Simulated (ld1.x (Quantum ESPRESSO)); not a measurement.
## LDA (PZ) ultrasoft dataset for Pt, scalar-relativistic all-electron reference.

The input file (ld1.x (Quantum ESPRESSO) 7.5):

```
&input
   title='Pt', zed=78., rel=1, dft='PZ', iswitch=3,
   config='[Xe] 4f14 5d9 6s0 6p1',
   nld=3, rlderiv=3.15, eminld=-3.0, emaxld=5.0, deld=0.02
 /
 &inputp
   pseudotype=3, tm=.true., lloc=-1, rcloc=2.60,
   nlcc=.false.,
   which_augfun='PSQ', rmatch_augfun_nc=.true.,
   file_pseudopw='Pt.UPF', file_wfcaegen='ae.wfc', file_wfcncgen='nc.wfc', file_beta='beta', file_chi='chi', file_wfcusgen='us.wfc'
 /
6
6S  1  0   0.00   0.00  0.95  1.15  0.0
6S  1  0   0.00  -0.05  0.95  1.15  0.0
6P  2  1   1.00   0.00  2.60  2.90  0.0
6P  2  1   0.00   2.55  2.60  2.90  0.0
5D  3  2   9.00   0.00  1.90  2.30  0.0
5D  3  2   0.00   3.20  1.90  2.30  0.0
 &test
   configts(1)='5d9 6s0 6p1'
 /
```

Command:

```bash
ld1.x < Pt.in > Pt.out
```

Output (shortened: banner, matrices, multipoles, cross overlaps and the repeated all-electron block are left out):

```
Program LD1 v.7.5
     --------------------------- All-electron run ----------------------------

     Pt
     scalar relativistic calculation

     atomic number is 78.00
     dft =PZ   lsd =0 sic =0 latt =0  beta=0.20 tr2=1.0E-14
     Exchange-correlation= PZ
                           (   1   1   0   0   0   0   0)
     mesh =1277 r(mesh) =  98.81913 a.u. xmin = -7.00 dx = 0.01250
     1 Ry =  13.60569312 eV, c = 137.03599908

     n l     nl                  e(Ry)          e(Ha)          e(eV)
     1 0     1S 1( 2.00)     -5760.6527     -2880.3263    -78377.6723
     2 0     2S 1( 2.00)     -1012.2061      -506.1031    -13771.7657
     2 1     2P 1( 6.00)      -877.5026      -438.7513    -11939.0315
     3 0     3S 1( 2.00)      -237.8464      -118.9232     -3236.0646
     3 1     3P 1( 6.00)      -198.6290       -99.3145     -2702.4853
     4 0     4S 1( 2.00)       -51.1770       -25.5885      -696.2981
     4 1     4P 1( 6.00)       -38.3130       -19.1565      -521.2744
     3 2     3D 1(10.00)      -156.0526       -78.0263     -2123.2031
     5 0     5S 1( 2.00)        -7.6595        -3.8298      -104.2133
     5 1     5P 1( 6.00)        -4.2860        -2.1430       -58.3141
     4 2     4D 1(10.00)       -22.6948       -11.3474      -308.7785
     4 3     4F 1(14.00)        -5.3289        -2.6645       -72.5035
     5 2     5D 1( 9.00)        -0.6103        -0.3052        -8.3036
     6 0     6S 1( 0.00)        -0.5460        -0.2730        -7.4288
     6 1     6P 1( 1.00)        -0.1489        -0.0745        -2.0264

     final scf error:  9.1E-15 reached in  29 iterations

     Etot =  -36806.105341 Ry,  -18403.052670 Ha, -500772.574317 eV

     Ekin =   41049.006777 Ry,   20524.503389 Ha,  558500.189214 eV
     Encl =  -91479.587724 Ry,  -45739.793862 Ha,-1244643.197590 eV
     Eh   =   14312.170418 Ry,    7156.085209 Ha,  194726.998637 eV
     Exc  =    -687.694812 Ry,    -343.847406 Ha,   -9356.564578 eV

     normalization and overlap integrals

     s(1S/1S) =  1.000000  <r> =   0.0172  <r2> =    0.0004  r(max) =   0.0106
     s(2S/2S) =  1.000000  <r> =   0.0724  <r2> =    0.0062  r(max) =   0.0612
     s(2P/2P) =  1.000000  <r> =   0.0652  <r2> =    0.0052  r(max) =   0.0507
     s(3S/3S) =  1.000000  <r> =   0.1872  <r2> =    0.0401  r(max) =   0.1726
     s(3P/3P) =  1.000000  <r> =   0.1883  <r2> =    0.0411  r(max) =   0.1726
     s(4S/4S) =  1.000000  <r> =   0.4153  <r2> =    0.1947  r(max) =   0.3890
     s(4P/4P) =  1.000000  <r> =   0.4422  <r2> =    0.2223  r(max) =   0.4089
     s(3D/3D) =  1.000000  <r> =   0.1705  <r2> =    0.0340  r(max) =   0.1396
     s(5S/5S) =  1.000000  <r> =   0.9514  <r2> =    1.0164  r(max) =   0.8657
     s(5P/5P) =  1.000000  <r> =   1.1036  <r2> =    1.3801  r(max) =   0.9810
     s(4D/4D) =  1.000000  <r> =   0.4685  <r2> =    0.2538  r(max) =   0.4193
     s(4F/4F) =  1.000000  <r> =   0.5162  <r2> =    0.3248  r(max) =   0.3842
     s(5D/5D) =  1.000000  <r> =   1.6726  <r2> =    3.3778  r(max) =   1.2596
     s(6S/6S) =  1.000000  <r> =   2.8267  <r2> =    9.1648  r(max) =   2.3240
     s(6P/6P) =  1.000000  <r> =   4.4416  <r2> =   23.3197  r(max) =   3.3814

     ------------------------ End of All-electron run ------------------------

     --------------------- Generating US pseudopotential ---------------------

      Generating local potential from pseudized AE potential:
      Matching radius rcloc =   2.6000

      Local pseudo, rcloc= 2.568 Estimated cut-off energy=     3.77 Ry
      Wfc-us  6S rcutus= 1.154  Estimated cut-off energy=    60.75 Ry
      Wfc-us  6S rcutus= 1.154  Estimated cut-off energy=    62.24 Ry
      Wfc-us  6P rcutus= 2.910  Estimated cut-off energy=     8.61 Ry
      Wfc-us  6P rcutus= 2.910  Estimated cut-off energy=    15.64 Ry
      Wfc-us  5D rcutus= 2.324  Estimated cut-off energy=    21.83 Ry
      Wfc-us  5D rcutus= 2.324  Estimated cut-off energy=    19.92 Ry

     Q pseudized with Bessel functions
     Expected ecutrho=     274.2141 due to l1=  0   l2=  2

     ------------------- End of pseudopotential generation -------------------

     Computing logarithmic derivative in   3.15681

       Warning: n=1, l=0 expected 0 nodes, found 1
       Setting wfc to zero for this iteration
       (This warning will only be printed once per wavefunction)

       Zero norm: self consistency problem; state:  2 (l=  0, j=0.0)
     Computing logarithmic derivative in   3.15681
     Computing the partial wave expansion
     R is outside the sphere for l=    0 j= 0.00
     R is outside the sphere for l=    0 j= 0.00
     R is outside the sphere for l=    1 j= 0.00
     R is outside the sphere for l=    1 j= 0.00
     R is outside the sphere for l=    2 j= 0.00
     R is outside the sphere for l=    2 j= 0.00

     ---------------------- Testing the pseudopotential ----------------------

     Pt
     scalar relativistic calculation

     atomic number is 78.00   valence charge is 10.00
     dft =PZ   lsd =0 sic =0 latt =0  beta=0.20 tr2=1.0E-14
     mesh =1277 r(mesh) =  98.81913 xmin = -7.00 dx = 0.01250

     n l     nl             e AE (Ry)        e PS (Ry)    De AE-PS (Ry)
     3 2     5D   1( 9.00)       -0.61030       -0.61030        0.00000
     1 0     6S   1( 0.00)       -0.54601       -0.54601        0.00000
     2 1     6P   1( 1.00)       -0.14894       -0.14894        0.00000

     eps = 1.6E-15  iter =  3

     Etot =  -36806.105341 Ry,  -18403.052670 Ha, -500772.574317 eV
     Etotps =   -52.112739 Ry,     -26.056370 Ha,    -709.029940 eV

     Ekin =      21.008911 Ry,      10.504456 Ha,     285.840799 eV
     Encl =    -114.614964 Ry,     -57.307482 Ha,   -1559.416031 eV
     Ehrt =      49.038138 Ry,      24.519069 Ha,     667.197857 eV
     Ecxc =      -8.334305 Ry,      -4.167153 Ha,    -113.393998 eV
     Epseu=       0.789481 Ry,       0.394740 Ha,      10.741434 eV

     ---------------------- End of pseudopotential test ----------------------
```

Note: ghost state, extra bound levels that the all-electron valence spectrum of the same l lacks: s at -113.7 eV. A true bound ghost makes a file unfit for plane-wave use.

Generation and configuration tests took about 2.1 s on one core of a shared server CPU.
